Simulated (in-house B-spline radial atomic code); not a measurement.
Whole-atom quantities along the 29-electron series, configuration [Ar] 3d10 4s1. Breit and QED terms are first order and not part of the total energy; the density at the nucleus is averaged over the nuclear charge. Computed with a B-spline radial code for spherical atoms: Dirac-Hartree-Fock, average of the configuration, finite nuclei.

```tsv
ion	Z	E/Z² (Eh)	Σ<r²> (bohr²)	n(0)/Z³ (bohr⁻³)	Lamb diamagnetic shielding (ppm)	repulsion over attraction	Breit energy (eV)	self-energy (eV)	vacuum polarisation (eV)	Dirac less non-relativistic energy (Eh)
At56+	85	-2.8209	0.64956	5.0871	9998.76	0.065105	701.54	656.82	-139.47	-1603.28
Rn57+	86	-2.8325	0.62961	5.2571	10178.4	0.064209	730.41	689.07	-148.45	-1692.19
Fr58+	87	-2.8442	0.61048	5.5043	10361.5	0.063324	760.22	722.75	-158.13	-1785.6
Ra59+	88	-2.8559	0.59212	5.755	10547.6	0.062452	790.96	757.92	-168.41	-1883.27
Ac60+	89	?	?	?	?	?	?	?	?	?
Th61+	90	-2.8797	0.55756	6.2937	10929.9	0.060747	855.35	833.02	-190.94	-2092.27
Pa62+	91	-2.8918	0.54129	6.6607	11127	0.059909	889.12	873.12	-203.49	-2204.45
U63+	92	?	?	?	?	?	?	?	?	?
Np64+	93	-2.9163	0.51058	7.3231	11531.6	0.058271	959.73	958.88	-230.72	-2443.54
```

(1) Fill in the row of Ac60+.

(2) Fill in the row of U63+.

(3) With what power of Z does the column «Dirac less non-relativistic energy (Eh)» change over this range?

Answers

(1) E/Z² (Eh): -2.8678; Σ<r²> (bohr²): 0.57449; n(0)/Z³ (bohr⁻³): 6.063; Lamb diamagnetic shielding (ppm): 10737.5; repulsion over attraction: 0.061591; Breit energy (eV): 822.69; self-energy (eV): 794.67; vacuum polarisation (eV): -179.44; Dirac less non-relativistic energy (Eh): -1985.71.

(2) E/Z² (Eh): -2.9039; Σ<r²> (bohr²): 0.52565; n(0)/Z³ (bohr⁻³): 6.8902; Lamb diamagnetic shielding (ppm): 11326.4; repulsion over attraction: 0.05909; Breit energy (eV): 923.82; self-energy (eV): 915.01; vacuum polarisation (eV): -216.41; Dirac less non-relativistic energy (Eh): -2320.74.

(3) A fit of the logarithm of its size against log Z from Z = 85 to 93 has slope 4.68. An unscreened hydrogenic electron would give 4 at low Z; screening and relativity both raise the apparent power.

Run times: 18 timed runs behind this took 0.04 to 1 s of wall time each (median 0.29 s), on one thread (processor not recorded).
